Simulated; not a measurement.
System: 3-methylpyridine, C6H7N, net charge 0, singlet state. 
Geometry from a B3LYP-D3(BJ)/def2-TZVP optimisation:
```xyz
14

C     -2.3183     0.5908     0.0595
C     -0.8602     0.2316     0.0234
C      0.1377     1.1989     0.1252
C      1.4685     0.8144     0.0863
C      1.7676    -0.5362    -0.0543
N      0.8327    -1.4784    -0.1535
C     -0.4416    -1.0912    -0.1142
H     -2.5777     1.2718    -0.7543
H     -2.5793     1.0892     0.9959
H     -2.9442    -0.2967    -0.0336
H     -0.1282     2.2441     0.2340
H      2.2633     1.5446     0.1632
H      2.7983    -0.8727    -0.0885
H     -1.1827    -1.8810    -0.1973
```

Quantity: atomisation energy (electronic, to ground-state atoms), in kJ/mol. Cores are frozen in the correlated levels unless marked. Open shells are spin-unrestricted. Spin-orbit coupling is left out. Non-relativistic. The coupled-cluster limit lacks core correlation, which all-electron functionals hold. CBS marks a two-point X^-3 extrapolation of the correlation energy; Hartree-Fock from the larger set.

```
level                                program  atomisation energy (kJ/mol)  minus last row
----------------------------  --------------  ---------------------------  --------------
revPBE-D4/def2-TZVPD         unnamed + dftd4                       6503.6           100.9
PBE0-D4/def2-TZVPD           unnamed + dftd4                       6528.2           125.5
r2SCAN0-D4/def2-TZVPD        unnamed + dftd4                       6355.0           -47.7
MP2/cc-pVDZ                          unnamed                       6094.9          -307.8
RI-MP2/aug-cc-pVTZ                   unnamed                       6439.4            36.7
RI-MP2/cc-pVTZ                       unnamed                       6408.1             5.4
CCSD(T)/CBS(cc-pVTZ,cc-pVQZ)         unnamed                       6402.7             0.0
```

The Hartree-Fock reference is unstable (checked in the largest basis), which strains HF and MP2.
